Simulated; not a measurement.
Spin states of MoH4, started tetrahedral. Each multiplicity (1, 3) was relaxed separately, from its own PBE0/def2-TZVP with def2 ECPs geometry; that of the singlet:

```xyz
5

Mo     0.0001    -0.0001    -0.0001
H     -0.0394     0.0589     1.6804
H      1.5801    -0.0483    -0.5755
H     -0.8010     1.3835    -0.5227
H     -0.7398    -1.3940    -0.5822
```

Charge 0. Energies are electronic, without zero-point terms. Only these multiplicities were tried. The multiplicity alone is fixed; the spatial state is the one that the search reached.

Results with CCSD(T)/def2-TZVP with def2 ECPs (unrestricted):

```tsv
state	ΔE (kcal/mol)	<S²> of the reference	point group	bonding	Hessian
broken-symmetry M_S = 0 state	9.0	1.00	D2d	same bonds, tetrahedral	minimum
triplet	0.0	2.11	Td	same bonds, tetrahedral	minimum
```

- broken-symmetry M_S = 0 state: distances Mo1–H2 1.690 Å, Mo1–H3 1.690 Å, Mo1–H4 1.690 Å, Mo1–H5 1.690 Å; angles at Mo1 108, 108, 110, 110, 110, 110°.
- triplet: distances Mo1–H2 1.690 Å, Mo1–H3 1.690 Å, Mo1–H4 1.690 Å, Mo1–H5 1.690 Å; angles at Mo1 109, 109, 109, 109, 109, 109°.

Frozen orbitals beyond the core potentials: 0. Spin–orbit coupling is left out, which matters for heavy atoms.
broken-symmetry M_S = 0 state: With <S²> = 1.00 for the reference, this M_S = 0 solution mixes singlet and triplet and is not a pure singlet.
triplet: <S²> of the reference determinant is 2.11 against 2.00 for a pure state.
